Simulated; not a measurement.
**Nudged elastic band run: BClH4O2**

Input file:

```yaml
crystal:
  periodic: [false, false, false]
  atoms:
    - { symbol: B, position_ang: [0.041904, -0.800957, -0.152721] }
    - { symbol: O, position_ang: [0.137278, -0.208295, 1.082372] }
    - { symbol: H, position_ang: [-0.715783, 0.023618, 1.494754] }
    - { symbol: Cl, position_ang: [1.575509, -1.278244, -0.932967] }
    - { symbol: O, position_ang: [-1.109174, -1.06408, -0.846514] }
    - { symbol: H, position_ang: [-1.931709, -0.785585, -0.402657] }
    - { symbol: H, position_ang: [0.048978, 3.09371, 1.737575] }
    - { symbol: H, position_ang: [0.278897, 2.391133, 1.534258] }
basis:
  gaussian: { orbitals: def2-SVP }
hamiltonian:
  xc: blyp
neb:
  order_check: false
  images: 7
  f_tol: 0.05
  max_iterations: 60
  final_atoms:
    - { symbol: B, position_ang: [0.02232348, 0.30215451, -0.51684635] }
    - { symbol: O, position_ang: [0.01146631, 0.24998074, 2.25079434] }
    - { symbol: H, position_ang: [-0.9054681, 0.19184727, 1.91305994] }
    - { symbol: Cl, position_ang: [1.38173039, -0.75583195, -0.98966544] }
    - { symbol: O, position_ang: [-1.24843925, -0.17867679, -0.42281752] }
    - { symbol: H, position_ang: [-1.29736738, -1.14504375, -0.57006441] }
    - { symbol: H, position_ang: [0.19425021, 1.4910521, -0.41415483] }
    - { symbol: H, position_ang: [0.16740433, 1.21581788, 2.26379427] }
  initial_path:
    images:
      - { positions_ang: [[0.041904, -0.800957, -0.152721], [0.137278, -0.208295, 1.082372], [-0.715783, 0.023618, 1.494754], [1.575509, -1.278244, -0.932967], [-1.109174, -1.06408, -0.846514], [-1.931709, -0.785585, -0.402657], [0.048978, 3.09371, 1.737575], [0.278897, 2.391133, 1.534258]] }
      - { positions_ang: [[0.03645819, -0.62047456, -0.10180365], [0.08203806, -0.09831781, 1.25683016], [-0.79178138, 0.02584983, 1.64678224], [1.60217907, -1.02760421, -0.8898475], [-1.12105152, -0.84276342, -0.8147106], [-1.87473962, -0.83042816, -0.40167165], [0.12480256, 2.65862311, 1.37611296], [0.26799464, 2.10641521, 1.44240803]] }
      - { positions_ang: [[0.03101238, -0.43999212, -0.0508863], [0.02679812, 0.01165938, 1.43128833], [-0.86777976, 0.02808167, 1.79881048], [1.62884914, -0.77696442, -0.846728], [-1.13292905, -0.62144684, -0.7829072], [-1.81777025, -0.87527132, -0.4006863], [0.20062713, 2.22353622, 1.01465092], [0.25709228, 1.82169743, 1.35055807]] }
      - { positions_ang: [[0.02556657, -0.25950967, 3.105e-05], [-0.02844181, 0.12163656, 1.60574649], [-0.94377814, 0.0303135, 1.95083872], [1.65551921, -0.52632462, -0.8036085], [-1.14480657, -0.40013025, -0.7511038], [-1.76080087, -0.92011449, -0.39970095], [0.27645169, 1.78844933, 0.65318888], [0.24618992, 1.53697964, 1.2587081]] }
      - { positions_ang: [[0.02012076, -0.07902723, 0.0509484], [-0.08368175, 0.23161375, 1.78020466], [-1.01977652, 0.03254533, 2.10286697], [1.68218928, -0.27568483, -0.760489], [-1.1566841, -0.17881367, -0.7193004], [-1.70383149, -0.96495765, -0.3987156], [0.35227626, 1.35336245, 0.29172684], [0.23528756, 1.25226186, 1.16685814]] }
      - { positions_ang: [[0.02067144, 0.0162682, -0.09100029], [-0.05989474, 0.2362055, 1.89785208], [-0.99119942, 0.07237082, 2.05541521], [1.60707456, -0.39572161, -0.81778311], [-1.17962289, -0.17877945, -0.64517968], [-1.60221546, -1.00997918, -0.4415528], [0.31276975, 1.38778486, 0.11525642], [0.21831675, 1.24315086, 1.44109217]] }
      - { positions_ang: [[0.02122212, 0.11156364, -0.23294898], [-0.03610772, 0.24079725, 2.0154995], [-0.96262231, 0.1121963, 2.00796345], [1.53195984, -0.51575839, -0.87507722], [-1.20256167, -0.17874523, -0.57105896], [-1.50059943, -1.0550007, -0.48439001], [0.27326323, 1.42220727, -0.06121399], [0.20134594, 1.23403987, 1.7153262]] }
      - { positions_ang: [[0.0217728, 0.20685907, -0.37489767], [-0.0123207, 0.24538899, 2.13314692], [-0.9340452, 0.15202178, 1.9605117], [1.45684511, -0.63579517, -0.93237133], [-1.22550046, -0.17871101, -0.49693824], [-1.3989834, -1.10002223, -0.52722721], [0.23375672, 1.45662969, -0.23768441], [0.18437514, 1.22492887, 1.98956024]] }
      - { positions_ang: [[0.02232348, 0.30215451, -0.51684635], [0.01146631, 0.24998074, 2.25079434], [-0.9054681, 0.19184727, 1.91305994], [1.38173039, -0.75583195, -0.98966544], [-1.24843925, -0.17867679, -0.42281752], [-1.29736738, -1.14504375, -0.57006441], [0.19425021, 1.4910521, -0.41415483], [0.16740433, 1.21581788, 2.26379427]] }
```

Launched with:

```bash
$ dft run input.yaml --threads 2 --pin off --max-ram 3072MiB --backend cpu --events-out ev --progress --plain --runs-dir out
```

Output, in part (warnings, iteration lines, the closing report on the highest movable image, with atoms numbered from 0):

```
NEB end point (image 0): max|allowed force component| = 1.562e-2 eV/Å (the criterion of neb.relax_end_points is 1.000e-2)
NEB end point (image 8): max|allowed force component| = 2.639e-2 eV/Å (the criterion of neb.relax_end_points is 1.000e-2)
NEB iter   1: max|band force component| = 1.528e1 eV/Å  barrier→ = 3.5375 eV  barrier← = 2.6541 eV  Δτ_max = 0.2000 Å  (233 SCF iters)
NEB iter   2: max|band force component| = 2.642e0 eV/Å  barrier→ = 2.5782 eV  barrier← = 1.6948 eV  Δτ_max = 0.1956 Å  (232 SCF iters)
NEB iter   3: max|band force component| = 1.904e0 eV/Å  barrier→ = 2.0219 eV  barrier← = 1.1385 eV  Δτ_max = 0.1928 Å  (226 SCF iters)
NEB iter   4: max|band force component| = 3.994e0 eV/Å  barrier→ = 2.0546 eV  barrier← = 1.1713 eV  Δτ_max = 0.0995 Å  (211 SCF iters)
NEB iter   5: max|band force component| = 1.253e0 eV/Å  barrier→ = 1.9920 eV  barrier← = 1.1086 eV  Δτ_max = 0.2000 Å  (200 SCF iters)
NEB iter   6: max|band force component| = 1.014e0 eV/Å  barrier→ = 1.7536 eV  barrier← = 0.8703 eV  Δτ_max = 0.1961 Å  (205 SCF iters)
NEB iter   7: max|band force component| = 1.122e0 eV/Å  barrier→ = 1.5713 eV  barrier← = 0.6879 eV  Δτ_max = 0.0994 Å  (208 SCF iters)
NEB iter   8: max|band force component| = 6.102e-1 eV/Å  barrier→ = 1.5843 eV  barrier← = 0.7009 eV  Δτ_max = 0.1000 Å  (197 SCF iters)
NEB iter   9: max|band force component| = 6.126e-1 eV/Å  barrier→ = 1.6915 eV  barrier← = 0.8082 eV  Δτ_max = 0.0501 Å  (191 SCF iters)
NEB iter  10: max|band force component| = 5.461e-1 eV/Å  barrier→ = 1.7534 eV  barrier← = 0.8701 eV  Δτ_max = 0.0502 Å  (192 SCF iters)
NEB iter  11: max|band force component| = 1.581e0 eV/Å  barrier→ = 1.8073 eV  barrier← = 0.9240 eV  CI = image 4  Δτ_max = 0.0501 Å  (192 SCF iters)
NEB iter  12: max|band force component| = 1.456e0 eV/Å  barrier→ = 1.8895 eV  barrier← = 1.0062 eV  CI = image 4  Δτ_max = 0.1011 Å  (191 SCF iters)
NEB iter  13: max|band force component| = 5.298e-1 eV/Å  barrier→ = 2.1442 eV  barrier← = 1.2609 eV  CI = image 4  Δτ_max = 0.2000 Å  (199 SCF iters)
NEB iter  14: max|band force component| = 4.342e-1 eV/Å  barrier→ = 2.1518 eV  barrier← = 1.2684 eV  CI = image 4  Δτ_max = 0.1989 Å  (200 SCF iters)
NEB iter  15: max|band force component| = 3.569e-1 eV/Å  barrier→ = 2.1407 eV  barrier← = 1.2574 eV  CI = image 4  Δτ_max = 0.1988 Å  (195 SCF iters)
NEB iter  16: max|band force component| = 7.606e-1 eV/Å  barrier→ = 2.1369 eV  barrier← = 1.2536 eV  CI = image 4  Δτ_max = 0.1002 Å  (196 SCF iters)
NEB iter  17: max|band force component| = 2.341e-1 eV/Å  barrier→ = 2.1342 eV  barrier← = 1.2508 eV  CI = image 4  Δτ_max = 0.0748 Å  (186 SCF iters)
NEB iter  18: max|band force component| = 2.780e-1 eV/Å  barrier→ = 2.1329 eV  barrier← = 1.2495 eV  CI = image 4  Δτ_max = 0.0377 Å  (186 SCF iters)
NEB iter  19: max|band force component| = 2.001e-1 eV/Å  barrier→ = 2.1320 eV  barrier← = 1.2487 eV  CI = image 4  Δτ_max = 0.0373 Å  (184 SCF iters)
NEB iter  20: max|band force component| = 1.150e-1 eV/Å  barrier→ = 2.1313 eV  barrier← = 1.2480 eV  CI = image 4  Δτ_max = 0.0371 Å  (183 SCF iters)
NEB iter  21: max|band force component| = 2.079e-1 eV/Å  barrier→ = 2.1310 eV  barrier← = 1.2477 eV  CI = image 4  Δτ_max = 0.0187 Å  (183 SCF iters)
NEB iter  22: max|band force component| = 3.210e-2 eV/Å  barrier→ = 2.1308 eV  barrier← = 1.2475 eV  CI = image 4  Δτ_max = 0.0000 Å  (368 SCF iters)
Total energy: -17350.31132596 eV, -637.6121807656 hartree
Atom 0 at     0.109369     0.037967     0.102162 Å, force     0.002469    -0.019756    -0.006797 eV/Å
Atom 1 at     0.086518     0.064244     1.699223 Å, force    -0.008393    -0.002682    -0.001433 eV/Å
Atom 2 at    -0.779992    -0.286203     1.998300 Å, force     0.004128     0.000995     0.005561 eV/Å
Atom 3 at     1.738229    -0.436198    -0.521097 Å, force    -0.002798     0.001271     0.001735 eV/Å
Atom 4 at    -0.985072    -0.552746    -0.515703 Å, force     0.004683     0.028978     0.007482 eV/Å
Atom 5 at    -1.827555    -0.077286    -0.408054 Å, force    -0.004386    -0.017681    -0.004105 eV/Å
Atom 6 at     0.025498     1.455223     0.078926 Å, force     0.001762     0.006370    -0.001395 eV/Å
Atom 7 at    -0.041095     1.166299     1.080343 Å, force     0.002536     0.002505    -0.001049 eV/Å
Dipole moment:    -0.748470     0.316833     0.377514 e Å
```

The forces met the threshold. The profile has 2 maxima (images 4, 7) with wells between them (image 6): this band takes more than one step, which may be the mechanism or a detour left from its start path. Neighbouring images differ by up to 1.8 eV, so the band resolves the path poorly. A vibrational analysis at the climbing image gives one clearly imaginary mode, 1317i cm⁻¹: a first-order saddle point. The orbitals stay closed-shell, which can raise the energy where a bond breaks towards radicals; this wasn't checked here.

Final band (atoms are numbered from 1 in the order of the input):

```
image  path coordinate (Å)  energy (kcal/mol)  B1–O2 (Å)  H7–H8 (Å)  B1–H7 (Å)
    0                 0.00                0.0       1.37       0.77       4.33
    1                 0.98                0.2       1.37       0.77       3.85
    2                 1.95                0.9       1.37       0.77       3.18
    3                 2.93                7.1       1.38       0.77       2.31
    4                 3.90               49.1       1.60       1.04       1.42
    5                 5.05               23.9       2.21       2.33       1.22
    6                 6.20               23.5       2.69       2.67       1.21
    7                 7.35               25.9       2.66       2.64       1.21
    8                 8.50               20.4       2.77       2.69       1.21
```

Run time: 2.8 min on 2 threads of Arm Neoverse V1 (shared host), peak memory 0.14 GiB.
